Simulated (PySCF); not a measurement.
NMR data simulated for an unnamed compound:

1H NMR (400 MHz, computed): δ 6.20 (m, 1H), 6.06 (m, 1H), 4.56 (m, 2H), 1.95 (t, 2H), 1.95 (t, 1H).

13C{1H} NMR (computed): δ 138.4 (CH2), 125.2 (C), 124.0 (C), 106.4 (CH), 84.9 (C), 25.4 (CH2).

Non-relativistic Hamiltonian, no solvent model, single conformer, averaged over atoms made equivalent by symmetry, fast rotation or ring inversion. GFN2-xTB structure; shieldings: GIAO PBE0/pcSseg-1; PySCF.

Scale: 1H (σ = 31.72 ppm), 13C (σ = 186.93 ppm) vs TMS (reference shieldings calculated alike).

Q: Which of these does the molecule contain: a methoxy group, a nitrile, an NH or NH2 group, a C≡C triple bond, a non-aromatic C=C double bond, an aldehyde?

A: 
- A methoxy group: no.
- A nitrile: yes (δC 124.0).
- An NH or NH2 group: no.
- A C≡C triple bond: yes (δC 106.4, 84.9; δH 1.95 (t)).
- A non-aromatic C=C double bond: yes.
- An aldehyde: no.

The data belong to `C(C(C[SiH2]C#C)=C)#N`, C₆H₇NSi; they needn't prove each group on their own.

Carbon signals by region: 4 in the sp2 and nitrile region (100–160 ppm), 1 at 50–100 ppm, 1 below 50 ppm.

Shifts are as computed. Against solution values, carbons near 30 ppm lie about +3 ppm off and those near 130 ppm about +5 ppm. Of 1211 compounds with measured shifts, 218 miss one by over three times the rms of a fit or turn the order of signals round; such compounds aren't used in these exercises. Multiplicities follow the n + 1 count of equivalent neighbours, as no J values were calculated; m marks all less simple cases, F and P coupling included.

Run time: the PBE0/pcSseg-1 NMR shielding run behind this (15 atoms in its input) took 25 s on one thread of Arm Neoverse V2, with a peak memory of 0.81 GiB. The host was shared with other jobs, which can slow a run.
